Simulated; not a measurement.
A set of 12 reactions (group exchange), with CCSD(T)/CBS values in kJ/mol:

```
                                                                           reaction      ΔE
`[SiH3][B]1[O][GeH2]1` + `O=[CH][SnH3]` → `O=[C]([SiH3])[SnH3]` + `[BH]1[O][GeH2]1`    13.2
                                 `B[SiH2]Cl` + `NC(=O)CO` → `B[SiH](N)Cl` + `O=CCO`   -29.9
                           `C[Se][In]([F])[F]` + `C#N` → `C[Se]C#N` + `[F][InH][F]`   126.4
                 `C[SiH2]SS` + `[CH3][GeH2][CH]=O` → `C[SiH2][GeH2][CH3]` + `O=CSS`    18.5
     `C[SiH2][Al]([CH3])[Cl]` + `O[SiH2]F` → `[CH3][Al]([Cl])[SiH](O)F` + `C[SiH3]`    17.5
                     `C[Si](O)(F)[TeH]` + `CC(O)O` → `CC(O)(O)[TeH]` + `C[SiH](O)F`   109.1
              `C[SiH2][GeH2][SH]` + `N=C[SiH3]` → `C[SiH2][SiH2]C=N` + `[SH][GeH3]`    15.4
             `BC([SiH3])BCl` + `[NH2][AlH][OH]` → `[NH2][Al]([OH])[SiH3]` + `BCBCl`    21.2
                                `CC(O)[SiH3]` + `BC(=C)O` → `C=C(O)B[SiH3]` + `CCO`    -6.4
                      `C[CH2][Mg][CH3]` + `COC(Cl)I` → `C[CH2][Mg][O]C` + `CC(Cl)I`  -170.4
                   `Cl[CH2][SnH3]` + `C[CH2][AlH2]` → `C[CH]([AlH2])CCl` + `[SnH4]`     9.4
                                    `BN[SiH]1CN1` + GeH₄ → `[GeH3][SiH]1CN1` + `BN`    36.0
```

Program: an electronic-structure code. Geometries: PBE0-D4/def2-TZVP. ΔE: electronic, gas phase. CCSD(T)/CBS adds triple-zeta CCSD(T) − MP2 to the extrapolated MP2 energy (def2 sets, frozen cores). This one scheme is used for every species. DFT in def2-TZVPP. B3LYP here is the variant with VWN-RPA as its local correlation; programs differ in this. Elements past krypton have def2 core potentials. For Ge, I, In, Mg, Se, Sn, Te outer-core shells are correlated without core-valence functions, which leaves a few kJ/mol of doubt a bond. Scalar relativity is left out up to krypton. One conformer a species, not always the lowest. Close contacts that the SMILES don't draw, and that count in the energies: Cl···B 2.18 Å in `B[SiH](N)Cl`.

Task: Give the mean, mean absolute and largest difference (level minus CCSD(T)/CBS, kJ/mol) for: PBE-D4, r2SCAN-D4, PBE0-D4, ωB97X-V, r2SCAN, B3LYP, MP2/def2-TZVPP, CCSD/def2-TZVPP, CCSD(T)/def2-TZVPP, HF/def2-QZVPP, MP2/def2-QZVPP, SCS-MP2/def2-QZVPP, HF/CBS(def2), CCSD/CBS(def2). (Best estimate.)

Result: Computed: 
```
             level  mean  mean absolute  largest
            PBE-D4  -7.0           10.7    -21.6
         r2SCAN-D4  -4.0            5.6    -16.5
           PBE0-D4  -3.7            7.3    -13.0
           ωB97X-V  -0.7            5.1    -13.6
            r2SCAN  -4.0            5.6    -16.5
             B3LYP  -2.4            5.2    -13.4
    MP2/def2-TZVPP   0.1            3.5      9.6
   CCSD/def2-TZVPP   0.4            3.6      8.9
CCSD(T)/def2-TZVPP  -0.9            2.9    -10.1
     HF/def2-QZVPP   6.5           11.6     47.2
    MP2/def2-QZVPP   0.6            3.5     10.8
SCS-MP2/def2-QZVPP   1.0            3.8     -8.4
      HF/CBS(def2)   6.5           11.6     47.0
    CCSD/CBS(def2)   1.4            2.6      6.9
```

The largest T1 diagnostic in the set is 0.017, for `[F][InH][F]` (customary mark 0.02).

CCSD(T)/CBS is a level of theory with its own doubt, and the functionals carry their triple-zeta basis error, so these figures describe this set and don't rank the functionals.

Wall times of runs on species here (3 to 14 atoms): PBE-D4/def2-TZVPP single point (48 runs), 0.35 to 13 s each on 2 to 4 threads, plus one NVIDIA H100 GPU for one of the runs; r2SCAN-D4/def2-TZVPP single point (48 runs), 0.6 to 18 s each on 2 to 4 threads, plus one NVIDIA H100 GPU for one of the runs; CCSD(T)/def2-QZVPP single point (5 runs), 3.6 to 33 s each on 2 threads, plus one NVIDIA H100 GPU for 2 of the runs; MP2/def2-QZVPP single point (42 runs), 7 to 74 s each on 2 to 4 threads, plus one NVIDIA H100 GPU for one of the runs; PBE0-D4/def2-TZVP relaxation (48 runs), 1.3 s to 2.3 min each on 2 to 4 threads, plus one NVIDIA H100 GPU for one of the runs; PBE0-D4/def2-TZVP vibrational analysis (33 runs), 3.6 s to 6.5 min each on 2 to 4 threads. They ran on various AMD EPYC, Arm Neoverse and Intel Xeon processors (where recorded). Some hosts and some GPUs were shared, so the times are rough. The program was a development build.
